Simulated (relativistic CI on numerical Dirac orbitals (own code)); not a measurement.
What each ingredient does to the levels of Cm61+

Base calculation: Dirac-Coulomb-Breit CI, KLI orbitals optimised for each configuration, QED by a radiative potential, unscaled Slater integrals.

Configuration list (outside the closed core [Ar] 3d10): 4s²4p⁵, 4s²4p⁴4d, 4s4p⁶, 4s²4p⁴4f, 4s4p⁵4d, 4s4p⁵4f, 4s²4p³4d4f, 4s4p⁴4d², 4p⁶4d, 4p⁶4f, 4s4p⁴4f², 4p⁵4d², 4p⁴4d³, 4p⁴4d²4f. Double excitations out of closed p, d and f shells are left out; levels of such configurations are missing from the list, as are those of other unlisted configurations, and high levels can miss mixing partners.

The lowest level and the first level of each name with at least 55 % of one term (blank where a level has no safe partner in the second run):

```tsv
Level	Base (eV)	Shift (eV)
4s²4p⁵ ²P°3/2	0.000	0.000
4s²4p⁴4d ²D3/2	248.659	+1.611
4s²4p⁴4d ⁴F9/2	307.744	+1.607
4s²4p⁴4d ²P1/2	313.694	+4.312
4s²4p⁵ ²P°1/2	384.246	+1.088
4s4p⁶ ²S1/2	553.735	+15.928
4s²4p⁴4f ⁴D°1/2	592.963	+0.091
4s²4p⁴4d ⁴D1/2	604.585	+2.425
4s²4p⁴4f ⁴G°11/2	614.760	-1.199
4s²4p⁴4d ²G7/2	618.507	+2.868
4s²4p⁴4f ²F°7/2	623.287	-0.734
4s²4p⁴4d ²G9/2	694.977	+2.722
4s4p⁵4d ⁴P°1/2	781.739	-1.072
4s4p⁵4d ²P°1/2	816.336	-1.277
```

At this charge energies of transitions that change n are usually good to better than 1 %, and those within a shell (Δn = 0) to a few per cent.

Q: One thing was changed in a second run, which moved the levels as shown. Which?
A. configuration mixing switched off
B. QED terms removed
C. one mean potential for all configurations
D. Breit term removed

A: A. Configuration mixing switched off. Without mixing, levels that were pushed by configurations of the same parity and J return to their single-configuration places.

LS names give the leading component of a level, which can be under half, so a name can repeat, a term be missing and a line seem to break the LS rules.

Timing: of two timed runs behind this, the shorter needed 1.9 s of wall time and the longer 2 s, on one thread of Intel Xeon Platinum 8375C (Ice Lake). The hosts were shared with other jobs, which can slow a run.
